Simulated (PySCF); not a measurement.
All values below come from PBE-D3(BJ)/def2-TZVP // PBE-D3(BJ)/def2-SVP in PySCF. Gas-phase values, no solvent. Excitations are Tamm–Dancoff values on a coarser integration grid. The basis has no diffuse functions, so Rydberg states are missing or too high.

Reference species (SMILES): `C1=c2ccccc2=C[SiH2]1` (neutral, multiplicity 1).

```
Property                                      Result
-------------------------------------------  -------
HOMO–LUMO gap                                1.58 eV
dipole moment                                 1.00 D
brightest of the four lowest singlets (TDA)  2.62 eV
```

Changed species: `O=S1(C=c2c(=C1)cccc2)=O` (E = S(=O)(=O); the reference has E = [SiH2]).

Task: Give the shifts of the HOMO–LUMO gap, dipole moment and brightest of the four lowest singlets (TDA).

Result: the HOMO–LUMO gap falls by 0.13 eV, to 1.45 eV; the dipole moment increases by 4.42 D, to 5.42 D; the brightest of the four lowest singlets (TDA) goes up by 1.06 eV, to 3.68 eV.
